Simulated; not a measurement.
# BH5O3Si: structure from calculated spectroscopic constants

These gas-phase data were calculated for one isomer of BH5O3Si at PBE0-D4/def2-SVP (harmonic, unscaled wavenumbers; equilibrium rotational constants with average atomic masses):

* rotational constants: 9.067, 2.36, 1.916 GHz
* all wavenumbers above 1500 cm⁻¹: 3927, 3924, 2260, 2249, 2247

Candidates:

(1) `OBO[SiH2]O`, a singlet
(2) `OB(O)O[SiH3]`, a singlet

Task: Which candidate do the data belong to?

Result: Candidate (2). No mode falls between 2350 and 2900 cm⁻¹, where the B–H stretch of (1) would stand.

The same quantities for all candidates:

```tsv
	rotational constants (GHz)	wavenumbers above 1500 cm⁻¹	E above the lowest, PBE0-D4/def2-SVP (kcal/mol)
(1)	9.6, 2.059, 2.004	3933, 3881, 2648, 2267, 2246	12.9
(2)	9.067, 2.36, 1.916	3927, 3924, 2260, 2249, 2247	0.0
```

Each candidate is one conformer. Programs: an electronic-structure code.

Time and hardware: 4 timed runs behind this (inputs of 10 atoms) took 20 to 85 s of wall time each, on 2 threads of Arm Neoverse V1. The hosts were shared, and the program was a development build.
